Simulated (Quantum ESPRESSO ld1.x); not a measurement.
Results of a calculation; reference values are marked as such.
U4+, configuration [Rn] 5f2.

Code: ld1.x of Quantum ESPRESSO 7.5. Model: Dirac Kohn-Sham, revPBE, spin-unpolarised, spherical densities, point nucleus; open shells fill j = l - 1/2 first.

Energy parts (hartree):
| part | energy |
|---|---|
| total | -28080.91 |
| kinetic | 34467.01 |
| electron-nucleus | -72417.67 |
| Hartree | 10347.77 |
| exchange-correlation | -478.02 |

Orbitals (lengths in bohr, moments of r in powers of bohr):
orbital  occ.  eigenvalue (hartree)      <r>
1s1/2       2              -4258.36  0.01364
2s1/2       2              -796.395  0.05648
2p1/2       2              -767.720  0.04576
2p3/2       4              -626.985  0.05600
3s1/2       2              -202.080   0.1471
3p1/2       2              -189.105   0.1382
3p3/2       4              -156.676   0.1566
3d3/2       4              -136.243   0.1351
3d5/2       6              -129.668   0.1405
4s1/2       2              -52.5412   0.3199
4p1/2       2              -46.7060   0.3183
4p3/2       4              -38.2516   0.3548
4d3/2       4              -28.9917   0.3516
4d5/2       6              -27.4378   0.3626
4f5/2       6              -15.2733   0.3520
4f7/2       8              -14.8684   0.3574
5s1/2       2              -12.7553   0.6673
5p1/2       2              -10.4945   0.6945
5p3/2       4              -8.49379   0.7730
5d3/2       4              -5.18953   0.8651
5d5/2       6              -4.89135   0.8927
6s1/2       2              -3.07628    1.446
6p1/2       2              -2.40002    1.593
6p3/2       4              -2.03732    1.784
5f5/2       2              -1.46663    1.318
5f7/2       0              -1.43093    1.344

The highest occupied level is 5f5/2 at -39.909 eV. For comparison, the ionisation energy in NIST's Atomic Spectra Database is 46 eV (theoretical). In exact Kohn-Sham theory the highest level is minus the ionisation energy, but local and semilocal functionals leave it too shallow, through self-interaction and a potential that decays too fast; potentials with the right tail come closer. Summed over all electrons, <r^2> = 47.28 bohr^2, which gives a Langevin (diamagnetic) susceptibility term of -37.4 x 10^-6 cm^3/mol.

Beside tabulated values, note that spin-unpolarised runs miss the spin-polarisation part of the exchange energy of open shells.

Timing: the run behind this took 0.97 s (wall time) on one thread (processor not recorded).
